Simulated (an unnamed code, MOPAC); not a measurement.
One group Y is varied and pulled off as a radical: Y-Sn(N(CH3)2)3. All species are isolated molecules in the gas phase. Each species was relaxed from one start; no search for lower structures was made at this level. In the def2 sets, heavy atoms carry core potentials. Strings in code marks are SMILES.

Quantity: electronic energy of isomers of C10H27N3Sn relative to `CCC[CH2][Sn]([N](C)C)([N](C)C)[N](C)C`, in kcal/mol. Semi-empirical values (MOPAC) are differences of heats of formation.

Level 1: PBE0-D3(BJ)/def2-SVP (unnamed code)
Level 2: AM1 // PBE0-D3(BJ)/def2-SVP (MOPAC)
Level 3: PM3 // PBE0-D3(BJ)/def2-SVP (MOPAC)
Level 4: PM7 // PBE0-D3(BJ)/def2-SVP (MOPAC)

```json
[
 {"species": "`C[N](C)[Sn]([N](C)C)([N](C)C)[C](C)(C)C`", "level 1": "0.11", "level 2": "10.0", "level 3": "3.06", "level 4": "4.14"}
]
```
